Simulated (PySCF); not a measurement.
## 2-furoic acid (SMILES O=C(O)c1ccco1)

Cartesian coordinates in Å; atom numbers follow the order of the lines, from 1:
```xyz
12

O     2.2681    1.1545   -0.7007
C     1.7143    0.1310   -0.3845
O     2.3385   -1.0470   -0.2811
C     0.2858    0.0528   -0.0739
C    -0.6628    1.0416   -0.0737
C    -1.8811    0.4140    0.3040
C    -1.5723   -0.9043    0.5025
O    -0.2714   -1.1284    0.2772
H     3.2658   -0.8775   -0.5058
H    -0.4834    2.0856   -0.3188
H    -2.8601    0.8742    0.4157
H    -2.1642   -1.7676    0.7968
```

Method: PySCF 2.14.0, TDDFT CAM-B3LYP/aug-cc-pVDZ excited states, vertical, gas phase. Geometry: PBE0-D3(BJ)/def2-SVP.

How strongly do the lowest singlets absorb one photon, and two photons of half the energy?

δ for parallel linear polarisation; σ at the peak of a Lorentzian of half width 0.1 eV, single beam; Ω is circular over linear.
```
state  E (eV)      f  photon λ (nm)  δ (au)  σ (GM)     Ω                                main
   S1    5.32  0.357            466     199    2.06  0.91                      HOMO→LUMO 0.97
   S2    5.36  0.000            463    0.31    0.00  1.13                    HOMO−1→LUMO 0.90
   S3    6.31  0.006            393    79.2    1.16  1.50                    HOMO→LUMO+1 0.86
   S4    6.41  0.016            387     211    3.17  0.94  HOMO−2→LUMO 0.79, HOMO→LUMO+5 0.10
   S5    6.86  0.011            362    56.1    0.97  1.50  HOMO→LUMO+2 0.67, HOMO→LUMO+3 0.11
   S6    7.04  0.002            352    25.4    0.46  1.50  HOMO→LUMO+3 0.80, HOMO→LUMO+2 0.13
```

Among these, the strongest one-photon state is S1, the strongest two-photon state S4, with a dipole change of 1.7 D (relaxed, norm of the difference vector).

The PySCF run behind this (12 atoms in its input) needed 34 s (wall time) on one thread of Intel Xeon 6975P-C. The host was shared with other jobs.
